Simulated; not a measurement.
Mn(bpy)Cl2 (C₁₀H₈Cl₂MnN₂), relaxed as a doublet with UKS PBE-D4/def2-SVP, starting from the PBE-D4/def2-SVP geometry of the neutral sextet. Force threshold 0.03 eV/Å.

The charge 0 doublet is spin-contaminated (final ⟨S²⟩ up to 1.03, 0.75 for a pure state). At PBE-D4/def2-SVP a sextet of charge 0 lies 1.06 eV below the doublet, each at its own geometry.

Start:

```xyz
23

Mn   -1.5350    0.8731   -1.7927
N    -1.4211    0.5257    0.3367
C    -2.3464    0.9947    1.1974
C    -2.1525    0.9878    2.5812
C    -0.9313    0.5082    3.0873
C     0.0464    0.0595    2.1942
C    -0.2269    0.0747    0.8124
C     0.7322   -0.3630   -0.2219
C     1.8700   -1.1496    0.0440
C     2.7064   -1.5181   -1.0141
C     2.3762   -1.1146   -2.3202
C     1.2198   -0.3543   -2.5130
N     0.4335    0.0355   -1.4899
H    -3.2569    1.4098    0.7357
H    -2.9424    1.3611    3.2481
H    -0.7362    0.5034    4.1700
H     1.0245   -0.2786    2.5632
H     2.0838   -1.4890    1.0669
H     3.5997   -2.1320   -0.8259
H     3.0003   -1.3926   -3.1811
H     0.8757   -0.0559   -3.5165
Cl   -2.3539    2.9579   -1.6289
Cl   -2.0660   -0.4439   -3.5327
```

Q: Estimate the energy that the relaxation releases and the steps that it takes.

A: 16.9 kcal/mol, in 19 steps; 72 s on 2 threads of AMD EPYC 7R13 on a shared host and a share (18 GiB) of an NVIDIA H100 80GB HBM3. The force fell under the threshold at step 17, but the optimiser went on. No frequencies were taken in this run, so the end may be a saddle point.

Q: Does the start keep its bonding and symmetry?

A: By distances, no bond broke or formed. The bond that changes most is Mn1–N13, from 2.16 to 1.85 Å (atoms count from 1). Point group C2 at the start, C2v at the end, both within 0.05 Å.

Q: Predict the relaxed structure.

A: 
Cartesian coordinates in Å:
```
Mn -1.356 0.774 -1.586
N -1.311 0.632 0.258
C -2.315 1.077 1.069
C -2.252 0.959 2.448
C -1.114 0.358 3.047
C -0.086 -0.099 2.229
C -0.190 0.041 0.829
C 0.752 -0.361 -0.173
C 2.001 -0.991 0.008
C 2.781 -1.308 -1.099
C 2.297 -0.987 -2.394
C 1.065 -0.367 -2.528
N 0.294 -0.051 -1.448
H -3.174 1.536 0.557
H -3.085 1.332 3.059
H -1.047 0.256 4.139
H 0.811 -0.569 2.657
H 2.343 -1.225 1.026
H 3.756 -1.800 -0.974
H 2.883 -1.221 -3.294
H 0.647 -0.098 -3.510
Cl -0.969 2.860 -2.030
Cl -2.730 -0.747 -2.290
```
Bond lengths: 9 × C–C 1.39 to 1.43 Å; 4 × C–N 1.36 to 1.39 Å; 2 × Mn–N 1.85 Å; 2 × Cl–Mn 2.17 Å; 8 × C–H 1.10 Å.
